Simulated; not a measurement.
Computed with an electronic-structure code.

Basis-set series for `C=C[Si](N)F` radical. Total charge 0; spin multiplicity 2. The geometry is a stationary point of PBE0-D4/def2-TZVP. It is one conformer, not always the lowest.

| functional | basis | functions | energy (Eh) | HOMO (eV) | LUMO (eV) |
| --- | --- | --- | --- | --- | --- |
| PBE0-D4 | def2-TZVPP | 236 | -523.07687 | -5.78 | -1.99 |
| PBE0-D4 | def2-QZVPP | 448 | -523.10072 | -5.82 | -2.06 |
| ωB97M-V | def2-TZVPP | 236 | -523.34393 | -7.51 | -0.37 |
| ωB97M-V | def2-QZVPP | 448 | -523.36646 | -7.56 | -0.48 |

(1) Give the rows for def2-SVP. (Best estimate.)

Answers

(1) The calculation gave: 
```csv
functional,basis,functions,energy (Eh),HOMO (eV),LUMO (eV)
PBE0-D4,def2-SVP,99,-522.68595,-5.64,-1.90
ωB97M-V,def2-SVP,99,-522.94391,-7.36,-0.22
```

HOMO and LUMO are taken over both spins.

Wall times of runs on this molecule (10 atoms): PBE0-D4/def2-SVP single point, 1.4 s; PBE0-D4/def2-TZVP vibrational analysis, 1.9 min. They ran on 4 threads of Arm Neoverse V2. The hosts were shared, and the program was a development build.
